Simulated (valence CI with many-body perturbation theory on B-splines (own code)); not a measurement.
Lr81+: one-electron terms

Computed by relativistic CI+MBPT: four valence electrons over a frozen Dirac-Fock core [Ar], radial functions for each j: 7 s, 7 p, 8 d, 6 f, 4 g, 1 h, with the one-electron correlation potential Σ1 (screened to all orders), the two-electron term Σ2, the three-electron term Σ3, Breit, model QED; selected single and double excitations, second order for the rest, scaled by the run's own slope (own B-spline code, finite nucleus).

No measured spectrum was set against this ion. As an estimate, large intervals hold to a few tenths of a per cent, small ones and those within an open d or f shell to about a per cent. Excitations out of the core, of the other parity, are not computed and may begin above about 379 eV (a cautious bound); beyond it only levels of the ground parity were kept, without lifetimes. Only levels of the ground parity were solved; by the run's estimate the other parity begins above the list, which can be wrong where configurations are misplaced.

These are the spectroscopic orbitals of the CI (the correlating ones are not listed), shaped by the core and the other valence electrons. h is the expectation value of the core's Dirac-Fock operator, without the valence repulsion; Σ1 is computed up to l = 3 at one energy for each symmetry, that of its lowest orbital but kept below the first core excitation, so for empty shells it is not the orbital's own correlation shift; Breit and QED include the response of the core.

| Orbital | h (hartree) | Σ1 (cm⁻¹) | Breit (cm⁻¹) | QED (cm⁻¹) | ⟨r⟩ (bohr) |
| --- | --- | --- | --- | --- | --- |
| 4s1/2 | -281.96 | -10238 | 64793 | 50861 | 0.2302 |
| 5s1/2 | -172.59 | -3846 | 30498 | 24792 | 0.3765 |
| 6s1/2 | -116.37 | -1915 | 16446 | 13781 | 0.5600 |
| 4p1/2 | -276.48 | -12377 | 102855 | 9834 | 0.2235 |
| 5p1/2 | -169.88 | -4531 | 49505 | 4848 | 0.3714 |
| 6p1/2 | -114.85 | -2256 | 26534 | 2712 | 0.5564 |
| 4p3/2 | -250.29 | -10031 | 46303 | 10815 | 0.2490 |
| 5p3/2 | -157.05 | -3970 | 23201 | 5497 | 0.4032 |
| 6p3/2 | -107.64 | -2030 | 15322 | 3135 | 0.5948 |
| 3d3/2 | -445.87 | -24357 | 112031 | -5138 | 0.1091 |
| 4d3/2 | -243.45 | -12563 | 43662 | -1131 | 0.2312 |
| 5d3/2 | -153.73 | -4951 | 21593 | -432 | 0.3888 |
| 3d5/2 | -432.52 | -18064 | 60678 | 1213 | 0.1143 |
| 4d5/2 | -238.13 | -10966 | 23901 | 1172 | 0.2376 |
| 5d5/2 | -151.05 | -4201 | 11810 | 701 | 0.3966 |
| 4f5/2 | -232.36 | -30353 | 8925 | -1707 | 0.2076 |
| 5f5/2 | -148.37 | -11561 | 3945 | -804 | 0.3688 |
| 4f7/2 | -230.28 | -20286 | 2379 | -463 | 0.2107 |
| 5f7/2 | -147.26 | -7847 | 1305 | -172 | 0.3724 |
| 5g7/2 | -145.72 |  | 875 | -292 | 0.3295 |
| 5g9/2 | -145.15 |  | 74.0 | 35.0 | 0.3315 |

Among the shells of the start configuration 3d4, Σ1 is largest in size for 3d3/2, where it is 0.025 % of h.

Lowest root of each symmetry, sizes in configuration state functions:

| J | Parity | Roots | Reference | Variational | Second order | Change by selected CI (cm⁻¹) | Change by second order (cm⁻¹) |
| --- | --- | --- | --- | --- | --- | --- | --- |
| 0 | even | 4 | 39 | 4276 | 6725 | -16438 | -1 |
| 1 | even | 3 | 94 | 10485 | 1551 | -13807 | -1 |
| 2 | even | 6 | 136 | 16013 | 1627 | -15992 | -2 |
| 3 | even | 4 | 137 | 16636 | 2999 | -16003 | -2 |
| 4 | even | 5 | 123 | 16789 | 2207 | -14620 | -1 |
| 5 | even | 2 | 88 | 13227 | 2612 | -12571 | -4 |
| 6 | even | 2 | 56 | 10503 | 1453 | -12493 | -2 |

The run behind this took 20 s of wall time on one thread of Intel Xeon at 2.3 GHz. The host was shared with other jobs.
